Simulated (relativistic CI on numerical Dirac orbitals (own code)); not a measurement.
# Inner-shell lines of Mc⁸⁷⁺

Calculated at this level of theory: Dirac-Coulomb-Breit CI, separate exchange-only KLI orbitals for each configuration, a model potential for QED, unscaled Slater integrals (own radial code, finite nucleus).

CI space (outside the closed core 1s2 2s2 3s2 3p6 3d10): 2p6, 2p5.4s, 2p5.4d. Levels of other configurations are missing.

The table holds the strongest lines. The upper levels have an inner-shell vacancy. Auger decay, open to those above the ionisation limit, is not computed, and radiative decays to configurations outside the model are missing too. Absolute energies can be off by a few tenths of a per cent, so close lines can change order. LS names give the leading component, which can be well under half, for lower levels too. Brackets number the levels in order of energy.

| E (eV) | Upper | Lower | A (s⁻¹) | gA (s⁻¹) |
| --- | --- | --- | --- | --- |
| 26783.9 | 2p5.4s 1P°_1 [3] | 2p6 1S_0 [1] | 4.13e+14 | 1.24e+15 |
| 28447.5 | 2p5.4d 3P°_1 [6] | 2p6 1S_0 [1] | 3.47e+14 | 1.04e+15 |
| 28671.7 | 2p5.4d 1P°_1 [11] | 2p6 1S_0 [1] | 4.58e+15 | 1.37e+16 |
| 39343.2 | 2p5.4s 3P°_1 [12] | 2p6 1S_0 [1] | 1.18e+14 | 3.54e+14 |
| 41020.6 | 2p5.4d 3D°_1 [15] | 2p6 1S_0 [1] | 3.78e+15 | 1.13e+16 |

Cost: the run behind this needed 0.11 s on one thread (processor not recorded).
